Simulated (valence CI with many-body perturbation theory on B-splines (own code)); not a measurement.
Results of a calculation; reference values are marked as such.
Ac⁷⁵⁺: what each term of the Hamiltonian does

Method: relativistic CI+MBPT: four valence electrons over a frozen Dirac-Fock core [Ne], radial functions for each j: 11 s, 11 p, 9 d, 7 f, 5 g, 2 h, 1 i, with the one-electron correlation potential Σ1 (screened to all orders), the two-electron term Σ2, the three-electron term Σ3, Breit, model QED; selected single and double excitations, second order for the rest (own B-spline code, finite nucleus).

No measured spectrum was set against this ion. As an estimate, large intervals hold to a few tenths of a per cent, small ones and those within an open d or f shell to about a per cent.

Each rung adds one term. CI alone is the Dirac-Coulomb CI over the frozen core; QED comes last and gives the full result, which names the levels. Energies are above (3s^2 3p1/2^2) J=0 on the same rung, in eV.

Levels are named by their leading jj configuration (3d3/2^4 stands for four electrons in 3d with j = 3/2), which in mixed levels can hold well under half, so a name can repeat and another be missing. Letters in brackets count levels of one name in rising energy.

```
                         Level  CI alone    + Σ1    + Σ2    + Σ3  + Breit    Full
        (3s^2 3p1/2 3p3/2) J=1     879.0   879.3   879.5   879.5    869.3   869.8
        (3s^2 3p1/2 3p3/2) J=2     891.1   891.5   891.7   891.6    880.4   881.0
        (3s 3p1/2^2 3p3/2) J=2    1111.8  1111.8  1111.9  1112.0   1109.0  1100.8
        (3s 3p1/2^2 3p3/2) J=1    1143.0  1143.0  1142.9  1142.9   1138.6  1132.0
        (3s^2 3p1/2 3d3/2) J=2    1161.9  1161.9  1161.8  1161.8   1149.6  1147.9
        (3s^2 3p1/2 3d3/2) J=1    1222.7  1222.7  1221.9  1221.7   1212.6  1209.3
        (3s^2 3p1/2 3d5/2) J=2    1381.1  1381.4  1381.0  1380.8   1365.4  1364.2
        (3s^2 3p1/2 3d5/2) J=3    1385.1  1385.4  1385.1  1385.0   1367.9  1366.8
        (3s 3p1/2^2 3d3/2) J=1    1398.6  1398.3  1398.1  1398.0   1395.2  1384.8
        (3s 3p1/2^2 3d3/2) J=2    1409.1  1408.8  1408.6  1408.5   1405.0  1394.5
        (3s 3p1/2^2 3d5/2) J=3    1614.1  1614.0  1613.6  1613.4   1605.2  1595.2
        (3s 3p1/2^2 3d5/2) J=2    1631.5  1631.5  1631.0  1630.8   1623.2  1613.2
            (3s^2 3p3/2^2) J=2    1779.1  1779.8  1780.2  1780.2   1759.5  1760.5
            (3s^2 3p3/2^2) J=0    1803.7  1804.4  1804.7  1804.7   1785.1  1786.1
    (3s 3p1/2 3p3/2^2) J=2 [a]    1975.7  1976.1  1976.6  1976.6   1963.7  1956.3
        (3s 3p1/2 3p3/2^2) J=3    2002.5  2002.8  2003.2  2003.2   1988.5  1981.1
        (3s 3p1/2 3p3/2^2) J=0    2011.8  2012.1  2012.6  2012.6   1999.5  1993.0
    (3s 3p1/2 3p3/2^2) J=2 [b]    2031.2  2031.5  2031.7  2031.7   2015.4  2010.1
    (3s 3p1/2 3p3/2^2) J=1 [a]    2033.2  2033.5  2033.6  2033.7   2019.0  2012.8
    (3s 3p1/2 3p3/2^2) J=1 [b]    2049.3  2049.6  2049.4  2049.4   2036.9  2029.2
        (3s^2 3p3/2 3d3/2) J=3    2089.0  2089.3  2089.1  2089.0   2066.6  2065.2
        (3s^2 3p3/2 3d3/2) J=1    2098.4  2098.7  2098.3  2098.2   2078.9  2076.1
        (3s^2 3p3/2 3d3/2) J=0    2098.4  2098.7  2098.3  2098.2   2079.2  2076.9
        (3s^2 3p3/2 3d3/2) J=2    2100.0  2100.3  2099.7  2099.6   2081.0  2077.2
(3s 3p1/2 3p3/2 3d3/2) J=2 [a]    2241.4  2241.4  2241.7  2241.7   2229.3  2218.7
(3s 3p1/2 3p3/2 3d3/2) J=0 [a]    2247.2  2247.2  2247.5  2247.6   2235.5  2225.4
        (3s^2 3p3/2 3d5/2) J=4    2252.4  2253.0  2253.3  2253.2   2226.4  2225.8
(3s 3p1/2 3p3/2 3d3/2) J=1 [a]    2251.1  2251.1  2251.4  2251.4   2238.2  2228.3
(3s 3p1/2 3p3/2 3d3/2) J=3 [a]    2260.3  2260.3  2260.5  2260.5   2245.6  2235.7
        (3s^2 3p3/2 3d5/2) J=2    2265.4  2266.0  2266.0  2265.9   2240.1  2239.3
         (3p1/2^2 3p3/2^2) J=2    2273.6  2273.7  2273.5  2273.5   2264.1  2250.8
```

(1) How does the ionisation energy move along the ladder, and which term matters most?

## Answers

(1) CI alone 10506, + Σ1 10507, + Σ2 10507, + Σ3 10507, + Breit 10486, + QED 10485 eV. The largest step is Breit, -21 eV. NIST lists 10480 ± 100 eV (theoretical).

The run behind this needed 2.4 min (wall time) on one thread of Intel Xeon 6975P-C (Granite Rapids). The host was shared with other jobs, which can slow a run.
